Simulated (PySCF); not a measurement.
Molecule: `C#CC1C[SiH2]C1`, C₅H₈Si.

Structure with atom numbers: `[CH:1]#[C:2][CH:3]1[CH2:4][SiH2:5][CH2:6]1` (H(Xn): hydrogen on atom n). Ha(C4), Ha(Si5), Ha(C6) are cis to C2 on the ring; Hb(C4), Hb(Si5), Hb(C6) are trans to C2 on the ring.

Spin–spin couplings on one PBE0-D3(BJ)/def2-SVP geometry, PySCF, gas phase, non-relativistic, equivalent pairs averaged (spin–dipole term only in couplings to heteroatoms); isotopes $^{13}$C, $^{1}$H, $^{29}$Si; functional B3LYP.

Q: How do the couplings (Hz) change with the basis set? Times are CPU seconds on shared hosts with different chips, so compare them loosely. Far from the basis limit: 6-31G*, pcJ-0, def2-TZVP, cc-pVTZ.

A: 
```
basis set  functions  $^{1}J$(C1,H(C1))  $^{1}J$(C1,C2)  $^{1}J$(Si5,Ha(Si5))  $^{1}J$(Si5,Hb(Si5))  $^{1}J$(C3,H(C3))  $^{1}J$(C4,Hb(C4))  $^{1}J$(C4,Ha(C4))  core-s
   6-31G*        104              237.0           181.9                -180.0                -174.7              160.4               152.7               147.2      15
    pcJ-0        106              260.2           166.5                -211.5                -208.1              120.3               128.3               118.3      10
def2-TZVP        240              257.2           190.6                -170.9                -163.9              132.1               140.6               128.1      39
    pcJ-1        246              271.5           194.6                -216.9                -208.9              138.9               149.5               136.1      32
  cc-pVTZ        296              255.8           290.6                -158.4                -148.0              119.0               133.8               119.6      55
```

The Fermi-contact term samples the wavefunction at the nucleus, which is why sets with added tight s functions (names with J) are made for couplings.

Hardware used for the timed runs behind this: one thread of Arm Neoverse V1 or Arm Neoverse V2. The machines were shared with other jobs.
